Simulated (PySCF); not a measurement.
A PySCF script (with the pyscf-properties extension) for the NMR shieldings of SMILES C=[CH][Al]([Br])[CH2]CC, C₅H₁₀AlBr, on a GFN2-xTB geometry:

```python
import basis_set_exchange as bse
import numpy as np
from pyscf import gto, dft
from pyscf.prop import nmr

atoms = """
C    -3.324005    0.964883    0.704156
C    -2.218728    0.892924   -0.039644
Al   -0.888763   -0.543812    0.238306
Br   -1.289767   -1.976302    1.953122
C     0.768519   -0.861225   -0.838782
C     2.003635   -0.782204    0.078382
C     2.026408    0.526646    0.851391
H    -3.527074    0.248196    1.490484
H    -4.079294    1.730181    0.576469
H    -2.088257    1.654777   -0.810105
H     0.861677   -0.098711   -1.625567
H     0.790462   -1.827296   -1.364936
H     2.919845   -0.872538   -0.512537
H     1.988541   -1.615567    0.788492
H     1.104008    0.621056    1.442649
H     2.073830    1.377269    0.173957
H     2.871964    0.573753    1.533716
"""
names = dict.fromkeys(["C", "Al", "Br", "H"], "pcSseg-1")
basis = {el: gto.basis.parse(bse.get_basis(n, elements=[el], fmt="nwchem")) for el, n in names.items()}
mol = gto.M(atom=atoms, basis=basis, charge=0, verbose=0)
mf = dft.RKS(mol, xc="PBE0")
mf.grids.level = 2
mf.grids.alignment = dft.numint.BLKSIZE   # the property module wants whole blocks of grid points
mf.conv_tol = 1e-9
mf.kernel()

calc = nmr.RKS(mf)   # GIAO
C = mf.mo_coeff
Co = C[:, mf.mo_occ > 0]
resp = mf.gen_response(singlet=True, hermi=2)
def vind(x):   # induced exchange potential for any number of trial vectors
    d = np.einsum("pi,xij,qj->xpq", C, 2 * x.reshape(-1, C.shape[1], Co.shape[1]), Co, optimize=True)
    return np.einsum("xpq,pi,qj->xij", resp(d - d.transpose(0, 2, 1)), C, Co, optimize=True).ravel()
mo1, _ = nmr.rhf.solve_mo1(calc, with_cphf=vind)
sigma = calc.kernel(mo1)
for i, s in enumerate(sigma):   # ppm
    print("%2d %-2s %9.2f" % (i, mol.atom_pure_symbol(i), np.trace(s) / 3))
```

Task: Give the expected output.

Result: 
```
 0 C      31.87
 1 C      37.52
 2 Al    321.71
 3 Br   2686.51
 4 C     163.57
 5 C     163.73
 6 C     160.14
 7 H      24.87
 8 H      24.68
 9 H      24.88
10 H      30.64
11 H      30.44
12 H      29.84
13 H      29.72
14 H      31.33
15 H      30.40
16 H      30.02
```

These numbers come from an equivalent density-fitted implementation of the same equations, which agrees with the script to about 0.01 ppm for H and up to a few tenths of a ppm for heavy atoms, so last digits may differ.

Relativistic effects, spin–orbit coupling among them, are left out; they matter for Br and for the light atoms bonded to it.

Size and cost of the density-fitted run: 200 basis functions, 51 s wall time on 1 thread of an Arm Neoverse V1, shared host; peak memory 1 GiB.
